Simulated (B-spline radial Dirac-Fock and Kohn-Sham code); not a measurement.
The computed values come from a B-spline atomic structure program: multi-electron Dirac-Fock with separately optimised hole states, Breit and Lamb-shift corrections added in first order. The model has no electron correlation.

Q: An atom or ion in its tabulated ground configuration has these computed binding energies (the last is its least bound level). Which is it?

```
level  binding energy (eV)
    K               4203.5
   L1                827.7
 L2,3                782.4
```

A: K¹³⁺: Z = 19 with 6 electrons, [He] 2s2 2p2. The hydrogen-like estimate √(E/Ry) = 17.6 for the K level lies 1.4 below Z; the outermost level, at 782.4 eV, fixes the charge.

Q: An atom or ion in its tabulated ground configuration has these computed binding energies (the last is its least bound level). Which is it?

```tsv
level	binding energy (eV)
K	83354.3
L1	19872.0
L2,3	18339.5
```

A: Ir⁶⁹⁺: Z = 77 with 8 electrons, [He] 2s2 2p4. The hydrogen-like estimate √(E/Ry) = 78.3 for the K level lies 1.3 above Z (screening lowers it, relativity raises it); the outermost level, at 18339.5 eV, fixes the charge.

Q: An atom or ion in its tabulated ground configuration has these computed binding energies (the last is its least bound level). Which is it?

```
level  binding energy (eV)
   1s             164605.9
   2s              38542.9
2p1/2              37608.2
2p3/2              30408.3
3p1/2              14532.0
3p3/2              12618.6
   3d              11969.6
```

A: Rf⁸⁴⁺: Z = 104 with 20 electrons, [Ar] 3d2. The hydrogen-like estimate √(E/Ry) = 110.0 for the K level lies 6.0 above Z (screening lowers it, relativity raises it); the outermost level, at 11969.6 eV, fixes the charge.

Q: Identify the element and charge state from the binding energies below (tabulated ground configuration; the least bound level is included).

| level | binding energy (eV) |
| --- | --- |
| 2s | 10874.2 |
| 2p1/2 | 10395.8 |
| 3s | 3537.2 |
| 3p3/2 | 3143.6 |
| 3d3/2 | 2802.2 |
| 3d5/2 | 2762.0 |
| 4p | 1509.9 |

A: Ho³⁵⁺: Z = 67 with 32 electrons, [Ar] 3d10 4s2 4p2.
